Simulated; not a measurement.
Q: The mean radii <r> (bohr) of the occupied orbitals of an atom or ion are listed with their occupations. Method: scalar-relativistic Kohn-Sham, BLYP, spin-polarised, spherical densities, finite nucleus; Fermi nuclear charge, rms radius of each element as measured or else 0.836 A^(1/3) + 0.57 fm; computed with a radial shooting solver on a logarithmic mesh with Libxc functionals.

orbital  occ.      <r>
1s down     1  0.01033
1s up       1  0.01033
2s up       1  0.04335
2s down     1  0.04335
2p up       3  0.04306
2p down     3  0.04306
3s up       1   0.1129
3s down     1   0.1129
3p up       3   0.1216
3p down     3   0.1216
3d up       5   0.1120
3d down     5   0.1120
4s up       1   0.2410
4s down     1   0.2410
4p up       3   0.2683
4p down     3   0.2683
4d up       5   0.2770
4d down     5   0.2770
4f up       7   0.2639
4f down     7   0.2639
5s up       1   0.4785
5s down     1   0.4785
5p up       3   0.5508
5p down     3   0.5508
5d up       5   0.6251
5d down     5   0.6249
6s up       1    1.000
6s down     1   0.9974
6p up       3    1.262
5f up       7   0.7768
6p down     3    1.256
5f down     7   0.7742
7s up       1    2.671
7s down     1    2.756
6d up       5    1.972
6d down     2    2.028

Name the element and its charge. Open shells, if any, are filled with parallel spins first.

A: Z = 109, meitnerium, charge 0: Mt in [Rn] 5f14 6d7 7s2. The 1s radius gives Z: for a bare nucleus <r> = (2 gamma + 1)/(2Z) with gamma = sqrt(1 - (Z/c)^2), 0.01015 bohr for Z = 109, and screening makes it slightly larger (0.01033 here). The occupations add up to 109, and the charge is Z minus that.

The run behind this took 0.48 s of wall time on one thread (processor not recorded).
